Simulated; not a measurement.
Nd III, configuration [Xe] 4f2 5d2 (not the ground configuration). Method: scalar-relativistic Kohn-Sham, PBEsol, spin-polarised, spherical densities, finite nucleus; open shells are filled with parallel spins first (spin-orbit coupling, left out, can overturn this in heavy ions); Fermi nuclear charge, rms radius 4.9123 fm; computed with a radial shooting solver on a logarithmic mesh with Libxc functionals.

Radial electron density D(r) = 4 pi r^2 rho(r):

| r (bohr) | D(r) (e/bohr) | spin D(r) |
|---|---|---|
| 0.003557 | 22.81 | -0.000172 |
| 0.004141 | 27.94 | -0.000210 |
| 0.004783 | 33.51 | -0.000251 |
| 0.005524 | 39.71 | -0.000297 |
| 0.006379 | 46.43 | -0.000348 |
| 0.007367 | 53.45 | -0.000402 |
| 0.008508 | 60.44 | -0.000460 |
| 0.009826 | 66.99 | -0.000520 |
| 0.01144 | 72.87 | -0.000588 |
| 0.01321 | 76.92 | -0.000660 |
| 0.01526 | 79.06 | -0.000748 |
| 0.01762 | 79.11 | -0.000864 |
| 0.02035 | 77.26 | -0.00102 |
| 0.0235 | 74.24 | -0.00123 |
| 0.02714 | 71.24 | -0.00148 |
| 0.0316 | 69.79 | -0.00172 |
| 0.03649 | 71.54 | -0.00173 |
| 0.04214 | 77.03 | -0.00117 |
| 0.04867 | 85.64 | 0.000532 |
| 0.05621 | 95.23 | 0.00424 |
| 0.06491 | 102.6 | 0.0110 |
| 0.07497 | 104.6 | 0.0218 |
| 0.08727 | 99.64 | 0.0383 |
| 0.1008 | 90.29 | 0.0584 |
| 0.1164 | 81.19 | 0.0819 |
| 0.1344 | 77.39 | 0.108 |
| 0.1552 | 80.75 | 0.137 |
| 0.1793 | 87.76 | 0.178 |
| 0.2071 | 91.08 | 0.246 |
| 0.2411 | 83.86 | 0.376 |
| 0.2784 | 67.22 | 0.587 |
| 0.3215 | 48.46 | 0.905 |
| 0.3713 | 36.41 | 1.32 |
| 0.4288 | 34.48 | 1.77 |
| 0.4952 | 38.34 | 2.16 |
| 0.5719 | 40.40 | 2.36 |
| 0.6658 | 35.97 | 2.32 |
| 0.769 | 27.23 | 2.09 |
| 0.8881 | 18.64 | 1.78 |
| 1.026 | 13.17 | 1.51 |
| 1.184 | 10.72 | 1.37 |
| 1.368 | 9.517 | 1.33 |
| 1.58 | 8.087 | 1.34 |
| 1.839 | 5.990 | 1.29 |
| 2.124 | 3.918 | 1.15 |
| 2.453 | 2.256 | 0.909 |
| 2.833 | 1.166 | 0.630 |
| 3.272 | 0.5495 | 0.378 |
| 3.778 | 0.2372 | 0.194 |
| 4.364 | 0.09221 | 0.0841 |
| 5.08 | 0.02899 | 0.0280 |
| 5.867 | 0.007819 | 0.00773 |
| 6.775 | 0.001609 | 0.00160 |
| 7.825 | 0.0002403 | 0.000240 |

D(r) has 4 maxima, at r = 0.0164, 0.0732, 0.204, 0.563 bohr, and minima at 0.0316, 0.134, 0.412 bohr, inside which lie 1.95, 11.14, 29.10 electrons.

Cost: the run behind this took 0.22 s on one thread (processor not recorded).
